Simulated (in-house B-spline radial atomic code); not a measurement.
Inner levels of thorium as electrons are removed. A shift is the extra binding of the orbital against the neutral atom ([Rn] 6d3/2(2) 7s2). The density at the nucleus is averaged over the nuclear charge. Computed with an all-electron radial atomic-structure program (B-spline basis): Dirac-Hartree-Fock, jj configuration that fills j = l - 1/2 first, finite nuclei.

A number in brackets counts the electrons of a j subshell.

```csv
ion,configuration,shift of 3p1/2 (eV),shift of 2p1/2 (eV),shift of 2p3/2 (eV),radius of 3p1/2 (bohr),radius of 2p1/2 (bohr),radius of 2p3/2 (bohr),Σ<r²> (bohr²),change of density at nucleus (bohr⁻³)
Th63+,[Ar] 3d3/2(4) 3d5/2(5),3763.25,4037.77,4009.07,0.13925,0.047367,0.057175,0.4321,-42352.2
Th64+,[Ar] 3d3/2(4) 3d5/2(4),3927.43,4247.54,4211.4,0.13866,0.047347,0.057123,0.40592,-40338.5
Th65+,[Ar] 3d3/2(4) 3d5/2(3),4092.96,4459.54,4415.76,0.13808,0.047327,0.05707,0.38035,-38291.8
Th66+,[Ar] 3d3/2(4) 3d5/2(2),4259.82,4673.77,4622.14,0.13749,0.047306,0.057015,0.35539,-36211.8
Th67+,[Ar] 3d3/2(4) 3d5/2(1),4428.03,4890.22,4830.53,0.13691,0.047284,0.05696,0.33102,-34099
Th68+,[Ar] 3d3/2(4),4597.57,5108.9,5040.94,0.13633,0.047262,0.056904,0.30721,-31953
Th69+,[Ar] 3d3/2(3),4759.28,5330.94,5265.58,0.13578,0.047215,0.056852,0.2851,-29559.4
```

Time and hardware: 8 timed runs behind this took 0.25 to 1.6 s of wall time each (median 0.32 s), on one thread (processor not recorded).
